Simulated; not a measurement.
Po IV, configuration [Xe] 4f14 5d10 6p3 (not the ground configuration).

Calculated with a radial shooting solver on a logarithmic mesh with Libxc functionals: scalar-relativistic Kohn-Sham, PBE, spin-unpolarised, spherical densities, point nucleus.

Energy parts (eV):
part                       energy
total                  -603815.11
kinetic                 687715.42
electron-nucleus      -1508905.07
Hartree                 228306.76
exchange-correlation    -10932.21

Orbitals (lengths in bohr, moments of r in powers of bohr; r(max) is where P^2 peaks):
| orbital | occ. | eigenvalue (eV) | <1/r> | r(max) | <r^2> |
|---|---|---|---|---|---|
| 1s | 2 | -93323.71 | 105.4 | 0.009470 | 0.0003351 |
| 2s | 2 | -16869.89 | 24.76 | 0.05522 | 0.005070 |
| 2p | 6 | -14390.10 | 21.54 | 0.04622 | 0.004359 |
| 3s | 2 | -4119.236 | 9.170 | 0.1558 | 0.03256 |
| 3p | 6 | -3413.517 | 8.241 | 0.1565 | 0.03395 |
| 3d | 10 | -2717.019 | 7.718 | 0.1275 | 0.02815 |
| 4s | 2 | -983.2415 | 3.961 | 0.3495 | 0.1544 |
| 4p | 6 | -752.1362 | 3.546 | 0.3697 | 0.1775 |
| 4d | 10 | -491.7580 | 3.193 | 0.3748 | 0.1978 |
| 4f | 14 | -205.9473 | 2.815 | 0.3346 | 0.2189 |
| 5s | 2 | -204.5372 | 1.694 | 0.7528 | 0.7319 |
| 5p | 6 | -138.7274 | 1.456 | 0.8393 | 0.9498 |
| 5d | 10 | -65.2712 | 1.133 | 0.9942 | 1.528 |
| 6p | 3 | -31.6439 | 0.5467 | 2.088 | 6.020 |

The highest occupied level is 6p at -31.644 eV. Summed over all electrons, <r^2> = 47.50 bohr^2, which gives a Langevin (diamagnetic) susceptibility term of -37.6 x 10^-6 cm^3/mol.

Run time: the calculation behind this took 0.15 s of wall time on one thread (processor not recorded).
